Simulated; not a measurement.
Results of a calculation; reference values are marked as such.
U III, 90 electrons, occupied as [Rn] 5f1 7p3 (not the ground configuration). Level of theory: scalar-relativistic Kohn-Sham, LDA (Slater exchange, Perdew-Wang correlation), spin-unpolarised, spherical densities, point nucleus (a radial shooting solver on a logarithmic mesh with Libxc functionals).

X-ray form factor f0, the Fourier transform of the density (f0(0) = 90):

| sin(theta)/lambda (1/angstrom) | f0 (electrons) |
|---|---|
| 0.05 | 88.400 |
| 0.1 | 84.677 |
| 0.15 | 80.511 |
| 0.2 | 76.489 |
| 0.25 | 72.520 |
| 0.3 | 68.591 |
| 0.4 | 61.381 |
| 0.5 | 55.377 |
| 0.6 | 50.288 |
| 0.8 | 41.874 |
| 1 | 35.365 |
| 1.25 | 29.149 |
| 1.5 | 24.264 |
| 2 | 17.619 |

Cost: the calculation behind this took 0.16 s on one thread (processor not recorded).
